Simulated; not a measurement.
A structure relaxed at PBE0-D4/def2-TZVP, charge 0, multiplicity 1:

Cartesian coordinates in Å:
```
C -1.361 -0.531 0.812
N -0.331 -0.194 -0.132
C -0.619 -0.606 -1.483
Ga 1.199 0.666 0.296
O 2.362 0.999 -1.009
O 1.650 1.218 1.933
H -1.533 -1.616 0.857
H -2.321 -0.061 0.551
H -1.098 -0.199 1.820
H 0.195 -0.326 -2.154
H -1.541 -0.139 -1.857
H -0.753 -1.695 -1.551
H 3.145 1.458 -0.698
H 1.006 1.026 2.616
```

Q: Give its formula and SMILES.

A: C2H8GaNO2, `C[N](C)[Ga]([OH])[OH]`.

Q: Point group (tolerance 0.08 Å, 0.16 Å for H)?

A: Cs.

Q: Summarise the bond lengths by kind.

A: 2 × C–N 1.437 to 1.441 Å; 6 × C–H 1.091 to 1.100 Å; 1 × Ga–N 1.806 Å; 2 × Ga–O 1.779 to 1.785 Å; 2 × H–O 0.959 Å.

Computed with an electronic-structure code.

Wall times of runs on this molecule (14 atoms): PBE0-D4/def2-TZVP relaxation, 80 s; PBE0-D4/def2-TZVP vibrational analysis, 7.8 min. They ran on 4 threads of Arm Neoverse V1. The hosts were shared, and the program was a development build.
